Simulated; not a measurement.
Reactions of CH5GeIO, SMILES `C[O][GeH2][I]`.

Gas-phase electronic energies from the program, PBE0-D4/def2-TZVP geometries. CCSD(T)/CBS is the MP2 limit (def2-TZVPP, def2-QZVPP) plus CCSD(T) − MP2 in def2-TZVPP, frozen cores. This one scheme is used for every species. Functionals use def2-TZVPP. Elements past krypton have def2 core potentials. For Ge, I, Sb outer-core shells are correlated without core-valence functions, which leaves a few kJ/mol of doubt a bond. Scalar relativity is left out up to krypton. One conformer a species, not always the lowest.

```tsv
reaction	r2SCAN-D4 (kJ/mol)	CCSD(T)/CBS(def2) (kJ/mol)
`C[O][GeH2][I]` + `CCN` → `[CH3][GeH2][I]` + `COCN`	28	32
`C[O][GeH2][I]` + `[NH2][SbH][OH]` → `C[O][SbH][NH2]` + `[OH][GeH2][I]`	-14	-11
`C[O][GeH2][I]` + CH₄ → `C[O][GeH3]` + `CI`	142	136
`C[O][GeH2][I]` + `COC(OC)OC` → `[GeH3][I]` + `COC(OC)(OC)OC`	26	32
`C[O][GeH2][I]` + `O=CO` → `COC=O` + `[OH][GeH2][I]`	-24	-21
`C[O][GeH2][I]` + H₂S → `C[O][GeH2][SH]` + HI	23	27
```

Largest T1 diagnostic: 0.016, for `O=CO`.

Wall times of runs on species here: PBE0-D4/def2-TZVP vibrational analysis (13 runs), 1.7 s to 6.6 min each. They ran on 2 to 4 threads of various AMD EPYC, Arm Neoverse and Intel Xeon processors (where recorded). Some shared hosts; development build.
